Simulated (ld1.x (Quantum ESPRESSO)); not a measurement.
## Before and after: TM potential for protactinium

```json
{"Element": "Pa (Z = 91)", "Generator": "ld1.x (Quantum ESPRESSO) 7.5", "Type": "norm-conserving Troullier–Martins (Kleinman–Bylander form)", "Functional": "LDA (PZ)", "Relativity": "scalar-relativistic", "Frozen core": "[Rn]", "Valence charge": "5", "Reference configuration": "5f2 6d1 7s0 7p0 (charge +2)", "Partial waves": "7s (bound, empty): rc 3.10 bohr; 7p (bound, empty): rc 3.75 bohr; 6d (bound): rc 2.70 bohr; 5f (bound): rc 1.65 bohr", "Local potential": "all-electron potential smoothed inside 1.40 bohr (lloc = -1)", "Core correction": "Bessel-smoothed model core inside 1.00 bohr"}
```

Change: wave 6d (bound): rc 2.70 bohr becomes 6d (bound): rc 1.70 bohr.

Cutoffs: the cutoffs (Ry, on a coarse ladder) from which the occupation-weighted sum of valence levels, in a spherical-Bessel basis at the reference potential, stays within 10 and 1 mRy of its value at 400 Ry; they do not see the model core or the augmentation charge, which bear on the density cutoff. Errors are all-electron minus pseudo energies relative to the spin-unpolarised reference configuration.

Q: What does the change do?

A: The potential gets neither clearly harder nor softer (90 Ry and 100 Ry → 90 Ry and 110 Ry); both files keep a bound ghost (p, s); the number of tests that count goes from 8 to 7; of the 7 tests that both files solve, the error grows in 1 and shrinks in 2 by more than 15 % and 0.3 meV (median size 31.0 → 27.9 meV).

```csv
quantity,base,changed
"cutoff, loose",90 Ry,90 Ry
"cutoff, tight",100 Ry,110 Ry
loose cutoff by channel (10 mRy a level),"d 8 Ry, f 80 Ry","d 50 Ry, f 80 Ry"
bound ghosts,"s, p","s, p"
"tests counted (converged, no solver errors)",8 of 9,7 of 9
"error for 5f2 6d1 7s2 7p0, meV [ΔE -18.92 eV]",-27,-28
"error for 5f2 6d1 7s1 7p0, meV [ΔE -12.12 eV]",-11,-12
"error for 5f2 6d0 7s0 7p0, meV [ΔE 18.09 eV]",-134,-133
"error for 5f2 6d2 7s0 7p0, meV [ΔE -10.65 eV]",-49,-45
"error for 5f1 6d2 7s2 7p0, meV [ΔE -17.88 eV]",-497,-385
"error for 5f2 6d1 7s0 7p0 (spin-polarised), meV [ΔE -0.79 eV]",+31,+25
"error for 5f2 6d1 7s2 7p0 (spin-polarised), meV [ΔE -19.60 eV]",-3.8,-7.9
s: phases at 4.04 bohr within 0.05 rad from the reference energy up to (Ry; the scan ends near 5),0.3,0.3
p: phases at 4.04 bohr within 0.05 rad from the reference energy up to (Ry; the scan ends near 5),1.7,1.7
d: phases at 4.04 bohr within 0.05 rad from the reference energy up to (Ry; the scan ends near 5),-0.1,-0.3
f: phases at 4.04 bohr within 0.05 rad from the reference energy up to (Ry; the scan ends near 5),2.5,2.5
```

Base: Tests not counted: 5f2 6d0 7s2 7p1 (solver errors, printed error +491 meV). These tests converged, but a pseudo level misses the all-electron one widely, so the file describes the atom poorly there or has found another state: 5f1 6d2 7s2 7p0: 5f by 1.1 eV. Changed file: Tests not counted: 5f2 6d2 7s1 7p0 (solver errors, printed error -102 eV); 5f2 6d0 7s2 7p1 (solver errors, printed error +923 meV). A true bound ghost makes a file unfit for plane-wave use even where its test errors are small: the radial tests pick states by their node count and pass the ghost by. Where a test does run into it, the solver fails or the error is huge.

Time and hardware: of two timed runs behind this, the shorter took 3.9 s of wall time and the longer 4.5 s, on one thread (processor not recorded).
